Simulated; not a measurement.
Isomers of CH$_{5}$NOSi$_{2}$, relaxed with PBE0-D4/def2-TZVP; electronic energies, one conformer each and not always the lowest. Functionals use def2-TZVPP; CBS adds triple-zeta CCSD(T) − MP2 to the MP2 limit of def2-TZVPP and def2-QZVPP.

Problem. Order them by energy at frozen-core CCSD(T)/CBS, lowest first. (An estimate is asked.)
A. `O[SiH]1C=N[SiH2]1`
B. `O=C[SiH]1N[SiH2]1`
C. `[SiH3]OC1=N[SiH2]1`
D. `C1=N[SiH2]O[SiH2]1`

Solution. D (0.0 kJ/mol), A (183.4 kJ/mol), C (280.0 kJ/mol), B (285.5 kJ/mol).

Problem. How do PBE0-D4, B3LYP, B3LYP-D4, ωB97M-V place them (kJ/mol, against `C1=N[SiH2]O[SiH2]1`)? (An estimate is asked.)

Solution. Computed: 
```csv
isomer,PBE0-D4,B3LYP,B3LYP-D4,ωB97M-V
`O=C[SiH]1N[SiH2]1`,257.2,266.1,271.6,278.8
`[SiH3]OC1=N[SiH2]1`,264.3,263.2,268.7,271.2
`O[SiH]1C=N[SiH2]1`,167.3,179.3,182.4,184.0
```

B3LYP here is the variant with VWN-RPA as its local correlation; programs differ in this.

Wall-clock time of a run on species here: PBE0-D4/def2-TZVP vibrational analysis, 2.6 min. It ran on 4 threads (processor not recorded). Development build of the program.
